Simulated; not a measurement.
Program: an electronic-structure code. Geometries: PBE0-D4/def2-TZVP. ΔE: electronic, gas phase. CCSD(T)/CBS adds triple-zeta CCSD(T) − MP2 to the extrapolated MP2 energy (def2 sets, frozen cores). Functionals use def2-TZVPP. One conformer a species, not always the lowest.

Reaction (formal exchange of groups at a B–C bond): `C=CB(C)[SiH3]` + `CCCCO` → `CB(O)[SiH3]` + `C=CCCCC`

```csv
level,ΔE (kJ/mol),difference from CCSD(T)/CBS
PBE-D4,-170.9,4.2
r2SCAN-D4,-173.8,1.3
PBE0-D4,-172.0,3.1
ωB97M-V,-176.1,-1.0
B2PLYP,-173.3,1.8
r2SCAN,-172.9,2.2
HF/def2-TZVPP,-165.0,10.1
HF/def2-QZVPP,-164.9,10.2
HF/CBS(def2),-164.9,10.2
MP2/CBS(def2),-181.1,-6.0
CCSD(T)/CBS,-175.1,0
```

Largest T1 diagnostic among the species: 0.013.

In def2-TZVPP, CCSD(T) changes the Hartree–Fock value by −10.6 kJ/mol (the triples alone add −0.8 kJ/mol) and MP2 changes it by −16.6 kJ/mol. The D4 term adds −3.5 kJ/mol with B3LYP and −2.2 kJ/mol with PBE0; it sums over pairs of atoms, weighted by their polarisabilities, and B3LYP, whose exchange is more repulsive, gets the larger term.

B3LYP here is the variant with VWN-RPA as its local correlation; programs differ in this.

CCSD(T)/CBS has its own doubt, a few kJ/mol and more with outer-core shells, so smaller differences from it don't rank the levels.

Wall times of runs on species here: CCSD(T)/def2-TZVPP single point (4 runs), 29 s to 16 min each. They ran on 2 to 4 threads of various AMD EPYC, Arm Neoverse and Intel Xeon processors, plus one NVIDIA H100 GPU for one of the runs. Shared hosts and GPUs; development build.
